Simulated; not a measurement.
Pt4+, 74 electrons, occupied as [Kr] 4d10 4f14 5s2 5p5 5d7 (not the ground configuration). Method: scalar-relativistic Kohn-Sham, LDA (Slater exchange, Perdew-Wang correlation), spin-polarised, spherical densities, point nucleus; open shells are filled with parallel spins first (spin-orbit coupling, left out, can overturn this in heavy ions); computed with a radial shooting solver on a logarithmic mesh with Libxc functionals.

Local quantities along the radius. ELF = 1/(1 + alpha^2) is the electron localisation function; alpha = (tau - tau_W)/tau_unif compares the Pauli kinetic energy density with that of the uniform gas (summed over spins). tau is taken from the large components.

r (bohr)    ELF    alpha
0.001731  0.999  0.02730
0.00229   0.999  0.03163
0.00303   0.999  0.03853
0.004042  0.997  0.05039
0.005348  0.995  0.07087
0.007075  0.988   0.1099
0.009437  0.964   0.1945
0.01249   0.873   0.3810
0.01652   0.621   0.7815
0.02204   0.360    1.332
0.02916   0.378    1.284
0.03858   0.611   0.7977
0.05145   0.742   0.5895
0.06808   0.605   0.8087
0.09007   0.355    1.349
0.1201    0.512   0.9755
0.159     0.717   0.6279
0.2103    0.492    1.017
0.2805    0.308    1.498
0.3712    0.664   0.7112
0.4911    0.669   0.7026
0.655     0.370    1.305
0.8667    0.411    1.197
1.147     0.632   0.7632
1.529     0.517   0.9659
2.024     0.233    1.812
2.677     0.043    4.697
3.571     0.002    21.39
4.725     0.000    199.0

On this mesh the ELF has minima near r = 0.025, 0.090, 0.24, 0.75 bohr, which separate the shells, and maxima near 0.051 (0.74), 0.16 (0.72), 0.43 (0.72), 1.1 (0.63).

Self-consistent cycle (total energy in hartree, residual of the potential): 1: -18357.80494, 2e+01; 2: -18389.47838, 1e+01; 3: -18397.31621, 1e+00; 4: -18397.25969, 1e+00; 5: -18397.38853, 1e-01; 6: -18397.39347, 5e-02; 7: -18397.39362, 3e-02; 8: -18397.39379, 3e-03; 9: -18397.39380, 2e-05; 10: -18397.39380, 2e-05; 11: -18397.39380, 2e-05; 12: -18397.39380, 1e-06; 13: -18397.39380, 2e-08; 14: -18397.39380, 7e-09.

Cost: the run behind this took 0.27 s of wall time on one thread of AMD EPYC 7R43. The host was shared with other jobs.
